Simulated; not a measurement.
## Isomers

Structures of CH3F2Si (charge +1), closed shell, relaxed at PBE0-D4/def2-TZVP (vibrations not checked; lower isomers may exist, and structures with a doubtful reference or unclear bonds are left out). Computed with an electronic-structure code (basis: def2-TZVPP); correlated methods freeze the cores. B3LYP uses VWN-RPA correlation.

Task: Rank them by CCSD(T) energy, lowest first, and give each one's height above the lowest. Links in brackets join atoms within 1.22 times the sum of their covalent radii (1.1 for two metals). (To be estimated.)
A.
CH₃F₂Si ([F][CH][SiH2][F]), total charge +1
```
7
angstrom
F -0.5727 -1.9209 -0.0201
C 0.2448 -1.0118 0.2264
Si -0.1465 0.8578 -0.1654
F -1.5810 0.8498 -0.7888
H 1.1746 -1.3971 0.6753
H -0.0602 1.4475 1.1869
H 0.9411 1.1748 -1.1143
```
B.
CH₃F₂Si ([CH3][Si]([F])[F]), total charge +1
```
7
angstrom
C -0.1873 0.6400 -0.1190
Si 0.3943 -1.0244 0.2369
F 1.5252 -1.3371 1.2257
F -0.2080 -2.2695 -0.4280
H -0.1312 0.8082 -1.2010
H 0.4148 1.3738 0.4209
H -1.2405 0.7115 0.1800
```
C.
CH₃F₂Si ([CH2][Si]([F])[FH]), total charge +1
```
7
angstrom
C -0.5281 0.6195 -0.2708
Si 0.5163 -0.7125 -0.1620
F 1.6296 -1.2682 0.7717
F -0.4770 -2.2861 -0.1834
H -0.0555 1.6006 -0.3069
H -0.2777 -3.0385 0.3576
H -1.4271 0.4969 -0.8726
```

Result: The calculation gives: B (0.00 kcal/mol), C (84.08 kcal/mol), A (90.52 kcal/mol). Heights count from the lowest.

Task: Do PBE-D4, r2SCAN-D4, PBE0-D4, B3LYP-D4, wB97M-V, HF, MP2 give the same order? (A judgement: the text doesn't fix the answer.)

Result: Computed: Lowest first: HF B < A < C. The others agree with CCSD(T).

T1 diagnostic: at most 0.018. The restricted Hartree–Fock reference is unstable towards an unrestricted one at one or more of these structures.

For scale, one of the runs: CCSD(T)/def2-TZVPP, 177 basis functions, launched by `dft run in.yaml --threads 2 --pin off --events-out ev --progress --plain --max-ram 4352MiB`. The run took 48 s on 2 CPU threads of an Arm Neoverse V1 (shared host), with 1.7 GiB of host memory at its peak.
